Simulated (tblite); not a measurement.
C4H6F4O.
Atom-mapped SMILES: `[OH:1][C@@H:2]([CH:3]([F:4])[F:5])[C@H:6]([F:7])[CH2:8][F:9]` (hydrogens: H10 on O1; H11 on C2; H12 on C3; H13 on C6; H14, H15 on C8)

Cartesian coordinates in Å at the GFN2-xTB level; atoms count from 1:
```xyz
15
C4H6F4O angstrom
O     -0.960    1.848    0.296
C     -0.537    0.518    0.298
C     -1.563   -0.361   -0.446
F     -1.261   -1.675   -0.337
F     -2.784   -0.205    0.104
C      0.873    0.385   -0.313
F      0.775    0.453   -1.689
C      1.622   -0.895    0.058
F      1.935   -0.849    1.388
H     -1.009    2.178   -0.611
H     -0.501    0.211    1.349
H     -1.638   -0.115   -1.517
H      1.461    1.258    0.002
H      2.560   -0.950   -0.503
H      1.024   -1.793   -0.112
```

Method: GFN2-xTB as coded in tblite; computed harmonic values from a numerical Hessian at the method's own geometry, unscaled. The method is semi-empirical: single wavenumbers can be off by several per cent or more. One conformer, not necessarily the lowest.

Harmonic wavenumbers (cm⁻¹): 34.5, 49.4, 85.4, 161.1, 207.9, 239.9, 257.5, 362.3, 380.7, 419.2, 456.6, 507.2, 544.8, 621.9, 857.4, 958.7, 1031.1, 1059.4, 1062.9, 1080.1, 1094.3, 1098.2, 1108.4, 1171.8, 1196.3, 1218.3, 1263.4, 1265.2, 1279.6, 1312.3, 1325.9, 1335.4, 1442.0, 2893.7, 2922.6, 2958.9, 2968.9, 2993.4, 3504.1.

A = 2029, B = 1111, C = 986.2 MHz; mass 146.035 u (most abundant isotopes); point group C1, symmetry number 1.

Task: What is the zero-point energy?

Result: ½Σν̃ = 22365 cm⁻¹ = 267.55 kJ/mol.

Task: What is S at 350 K and 1 bar for an ideal gas of classical rigid rotors and harmonic oscillators?

Result: Translation 174.35, rotation 124.84, vibration 139.77: S = 439.0 J/(mol K).

Task: And Cp and H(350 K) − H(0)?

Result: Cp = 164.16 J/(mol K), of which vibrations give 130.90 (their classical limit is 39 R = 324.3); H(350 K) − H(0) = 35.90 kJ/mol without the zero-point energy, 24.26 from vibrations.

Task: Blend soft modes into free rotors: weight 1/[1 + (100 cm⁻¹/ν̃)⁴] for the oscillator and the rest for a rotor with moment μB/(μ + B), μ = h/(8π²ν), B = 10⁻⁴⁴ kg m². What vibrational entropy results?

Result: 124.05 J/(mol K) in place of 139.77, which changes −T·S at 350 K by +5.50 kJ/mol.

Task: Which modes carry the vibrational entropy at 350 K?

Result: 34.5 cm⁻¹: 24.56; 49.4 cm⁻¹: 21.58; 85.4 cm⁻¹: 17.06; 161.1 cm⁻¹: 11.89; 207.9 cm⁻¹: 9.87; 239.9 cm⁻¹: 8.76 J/(mol K); the other 33 give 46.05 together.

Task: What must be added to the electronic energy to get the Gibbs energy at 350 K and 1 bar?

Result: ZPE + [H(350 K) − H(0)] − T·S = 267.55 + 35.90 − 153.64 = 149.81 kJ/mol.

Hindered rotation and anharmonicity are outside this model. Other conformers, if any are populated, would add a mixing term that is left out. The structure is chiral; the term R ln 2 for an equal mix with its mirror image is left out.

Cost: the GFN2-xTB harmonic vibrations run behind this (15 atoms in its input) took 0.4 s of wall time on one thread of Intel Xeon Platinum 8488C. The host was shared with other jobs.
